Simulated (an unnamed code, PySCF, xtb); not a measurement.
Reaction R1 + 2 R2 + R3 + 3 R4 → 6 P1 + P2, each structure at its B3LYP-D3(BJ)/def2-SVP stationary point, reached from a drawn start (curvature not checked).
R1, CH4 (SMILES C) (charge 0, multiplicity 1):
```xyz
5

C      0.000     0.000     0.000
H      0.635     0.635     0.635
H     -0.635    -0.635     0.635
H      0.635    -0.635    -0.635
H     -0.635     0.635    -0.635
```
P1, H2 (SMILES [H][H]) (charge 0, multiplicity 1):
| atom | x (Å) | y (Å) | z (Å) |
|---|---|---|---|
| H | 0.0000 | 0.0000 | 0.3804 |
| H | 0.0000 | 0.0000 | -0.3804 |
R2: H2O (SMILES O), charge 0, multiplicity 1.
R3: HF (SMILES F), charge 0, multiplicity 1.
R4, SiH4 (SMILES [SiH4]) (charge 0, multiplicity 1):
```json
[
 {"atom": "Si", "x (Å)": "0.0000", "y (Å)": "0.0000", "z (Å)": "0.0000"},
 {"atom": "H", "x (Å)": "0.8605", "y (Å)": "0.8605", "z (Å)": "0.8605"},
 {"atom": "H", "x (Å)": "-0.8605", "y (Å)": "-0.8605", "z (Å)": "0.8605"},
 {"atom": "H", "x (Å)": "-0.8605", "y (Å)": "0.8605", "z (Å)": "-0.8605"},
 {"atom": "H", "x (Å)": "0.8605", "y (Å)": "-0.8605", "z (Å)": "-0.8605"}
]
```
P2: CH9FO2Si3 (SMILES C[Si](F)(O[SiH3])O[SiH3]), charge 0, multiplicity 1.

P less R. No zero-point or thermal terms. One arrangement of each flexible species, with no search for the lowest.

Cores are frozen in the correlated methods.

Run with the unnamed code (Gaussian basis) for Hartree–Fock, density functionals and correlated methods; PySCF for the D3/D4 terms; xtb for the GFN methods. All values are computed, each at the level named.

| level | reaction energy (kcal/mol) |
|---|---|
| GFN2-xTB | -83.66 |
| PBE/def2-TZVPP | -92.88 |
| BLYP-D4/def2-TZVPP | -110.07 |
| r2SCAN-D3(BJ)/def2-TZVPP | -111.33 |
| B3LYP-D4/def2-TZVPP | -108.26 |
| PBE0/def2-TZVPP | -92.65 |
| wB97X-V/def2-TZVPP | -104.94 |
| wB97M-V/def2-TZVPP | -107.54 |
| SCS-MP2/cc-pV(T+d)Z | ___ |

Task: Complete the blanks.

Result: 
- SCS-MP2/cc-pV(T+d)Z, reaction energy (kcal/mol): -112.23

The unnamed code is an electronic-structure program.
